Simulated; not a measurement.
`C[B](C)[ZnH]` + `[NH2][SnH2][OH]` → `C[NH][SnH2][OH]` + `C[BH][ZnH]`  (substitution at a C–B bond)

Calculated with an electronic-structure code (gas phase, PBE0-D4/def2-TZVP geometries, no zero-point term in ΔE). CBS: MP2 limit from def2 TZ/QZ plus the TZ coupled-cluster correction, frozen cores. Functionals use def2-TZVPP. def2 core potentials past Kr. For Sn outer-core shells are correlated without core-valence functions, which leaves a few kJ/mol of doubt a bond. Scalar relativity is left out up to krypton. Each species was taken in one conformer, which may not be the lowest.

`C[B](C)[ZnH]`:

```xyz
11

C    -1.029    1.004    0.402
B     0.118   -0.028    0.135
C    -0.143   -1.213   -0.857
Zn    2.029    0.269    0.956
H    -1.013    1.478    1.386
H    -0.843    1.826   -0.310
H    -2.038    0.632    0.193
H     0.254   -0.870   -1.827
H    -1.199   -1.455   -1.015
H     0.411   -2.129   -0.639
H     3.453    0.486    1.575
```

`[NH2][SnH2][OH]`:

```xyz
8

N    -1.320    0.497    0.590
Sn    0.213   -0.265   -0.462
O     1.777    0.754    0.155
H    -2.190    0.566    0.082
H    -1.499    0.067    1.487
H    -0.064    0.102   -2.102
H     0.562   -1.911   -0.130
H     2.521    0.191    0.379
```

`C[NH][SnH2][OH]`:

Cartesian coordinates in Å:
```
C -1.052 -1.307 -0.101
N 0.161 -0.823 0.531
Sn 0.607 1.138 0.545
O 0.678 1.894 -1.280
H -1.021 -1.322 -1.198
H -1.284 -2.321 0.243
H -1.897 -0.675 0.190
H 0.948 -1.431 0.355
H 2.139 1.292 1.281
H -0.695 1.981 1.233
H 1.418 1.573 -1.799
```

`C[BH][ZnH]`:

```xyz
8

C     0.364    1.073   -0.384
B     0.275   -0.477   -0.291
Zn   -0.829   -1.552    1.118
H     0.089    1.646    0.502
H     1.302    1.452   -0.800
H    -0.400    1.304   -1.151
H     0.848   -1.082   -1.163
H    -1.649   -2.365    2.170
```

| level | ΔE (kcal/mol) |
| --- | --- |
| PBE0-D4 | 20.6 |
| ωB97X-V | 19.2 |
| PBE0 | 20.6 |
| HF/def2-TZVPP | 17.6 |
| SCS-MP2/def2-TZVPP | 19.0 |
| CCSD/def2-TZVPP | 19.4 |
| HF/CBS(def2) | 17.5 |
| MP2/CBS(def2) | 21.0 |

(1) What does CCSD(T)/CBS give? (Estimate.)

Largest T1 diagnostic among the species: 0.014.

## Answers

(1) The program gave: +20.2 kcal/mol. The listed levels differ from it by 0.4, -1.0, 0.4, -2.6, -1.2, -0.8, -2.7, 0.8 kcal/mol.

In def2-TZVPP, CCSD(T) changes the Hartree–Fock value by +2.1 kcal/mol (the triples alone add +0.2 kcal/mol) and MP2 by +2.9 kcal/mol.

Wall times of runs on species here (8 to 11 atoms): PBE0-D4/def2-TZVPP single point (4 runs), 2.4 to 3.1 s each; wB97X-V/def2-TZVPP single point (4 runs), 7 to 8.5 s each; PBE0-D4/def2-TZVP relaxation (4 runs), 18 to 40 s each; PBE0-D4/def2-TZVP vibrational analysis (3 runs), 93 s to 2.2 min each; CCSD(T)/def2-TZVPP single point (2 runs), 75 s to 3 min each. They ran on 2 to 4 threads of Arm Neoverse V1 or Arm Neoverse V2 (where recorded). Some hosts were shared, so the times are rough. The program was a development build.
